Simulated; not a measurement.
A set of 12 reactions (ligand exchange), with CCSD(T)/CBS values in kJ/mol:

```csv
reaction,ΔE
`F[B]([AlH2])[SiH3]` + `[NH2][Al]([NH2])[F]` → `[NH2][Al]([F])[NH][SiH3]` + `F[BH][AlH2]`,-80.9
`[CH3][Al]([CH3])[CH2]S` + H₂Se → `[CH3][Al]([CH3])[SeH]` + CH₃SH,-117.6
`NB[SiH2]Cl` + `O[SiH3]` → `NBO[SiH3]` + `[SiH3]Cl`,-133.2
`[SiH3][SbH][SiH3]` + `[OH][SbH2]` → `[SiH3][O][SbH2]` + `[SiH3][SbH2]`,-55.2
`CN[SiH](C)N` + NH₃ → `CN[SiH](N)N` + CH₄,-69.4
`N[SiH]1[O][SnH2]1` + H–F → `F[SiH]1[O][SnH2]1` + NH₃,-65.5
`O[SiH](Cl)C#C[SiH](Cl)Cl` + `[OH][GeH3]` → `O[SiH](Cl)[O][GeH3]` + `C#C[SiH](Cl)Cl`,-99.2
`[F][Hf]([F])([SH])[SH]` + H–F → `[F][Hf]([F])([F])[SH]` + H₂S,-79.9
`F[SiH](F)[SeH]` + `C=N` → `C=N[SiH](F)F` + H₂Se,6.9
`N[Si](O)(O)C=O` + H₂Te → `N[Si](O)(O)[TeH]` + `C=O`,-76.5
`C=CB(F)F` + H₂Se → `FB(F)[SeH]` + `C=C`,-29.1
`CB(Cl)Cl` + `O[SiH3]` → `CB(Cl)O[SiH3]` + HCl,-54.9
```

Program: an electronic-structure code. Geometries: PBE0-D4/def2-TZVP. ΔE: electronic, gas phase. CCSD(T)/CBS adds triple-zeta CCSD(T) − MP2 to the extrapolated MP2 energy (def2 sets, frozen cores). This one scheme is used for every species. Functionals use def2-TZVPP. B3LYP here is the variant with VWN-RPA as its local correlation; programs differ in this. def2 core potentials past Kr. For Ge, Hf, Sb, Se, Sn, Te outer-core shells are correlated without core-valence functions, which leaves a few kJ/mol of doubt a bond. Scalar relativity is left out up to krypton. One conformer a species, not always the lowest. Close contacts that the SMILES don't draw, and that count in the energies: S···Al 2.52 Å in `[CH3][Al]([CH3])[CH2]S`.

(1) Give the mean, mean absolute and largest difference (level minus CCSD(T)/CBS, kJ/mol) for: PBE0-D4, B3LYP-D4, ωB97X-V, ωB97M-V, B2PLYP, PBE, r2SCAN, B3LYP, MP2/def2-TZVPP, SCS-MP2/def2-TZVPP, CCSD/def2-TZVPP, CCSD(T)/def2-TZVPP, SCS-MP2/def2-QZVPP, CCSD/CBS(def2). (An estimate is asked.)

The largest T1 diagnostic in the set is 0.017, for `F[SiH]1[O][SnH2]1` (customary mark 0.02).

CCSD(T)/CBS is a level of theory with its own doubt, and the functionals carry their triple-zeta basis error, so these figures describe this set and don't rank the functionals.

## Answers

(1) Computed: 
| level | mean | mean absolute | largest |
| --- | --- | --- | --- |
| PBE0-D4 | 4.7 | 4.8 | 12.6 |
| B3LYP-D4 | -1.3 | 4.0 | -11.3 |
| ωB97X-V | -1.3 | 3.9 | -15.3 |
| ωB97M-V | -1.1 | 3.9 | -10.8 |
| B2PLYP | -2.7 | 4.7 | -11.6 |
| PBE | 7.3 | 9.3 | 22.5 |
| r2SCAN | 0.5 | 3.9 | -10.5 |
| B3LYP | -2.1 | 6.6 | -17.9 |
| MP2/def2-TZVPP | -1.4 | 3.8 | -9.9 |
| SCS-MP2/def2-TZVPP | -3.6 | 4.2 | -11.3 |
| CCSD/def2-TZVPP | -2.4 | 4.2 | -10.1 |
| CCSD(T)/def2-TZVPP | -0.5 | 2.5 | 6.7 |
| SCS-MP2/def2-QZVPP | -3.6 | 4.0 | -10.9 |
| CCSD/CBS(def2) | -1.9 | 2.4 | -4.3 |

Wall-clock times of runs on species here (2 to 15 atoms): PBE0-D4/def2-TZVPP single point (43 runs), 0.15 to 8 s each on 2 to 4 threads, plus one NVIDIA H100 GPU for one of the runs; wB97X-V/def2-TZVPP single point (43 runs), 0.4 to 18 s each on 2 to 4 threads, plus one NVIDIA H100 GPU for one of the runs; MP2/def2-QZVPP single point (28 runs), 4.3 to 39 s each on 2 to 4 threads, plus one NVIDIA H100 GPU for one of the runs; PBE0-D4/def2-TZVP vibrational analysis (38 runs), 1.2 s to 4.8 min each on 2 to 4 threads, plus one NVIDIA H100 GPU for one of the runs. They ran on various AMD EPYC, Arm Neoverse and Intel Xeon processors (where recorded). Some hosts and some GPUs were shared, and the program was a development build.
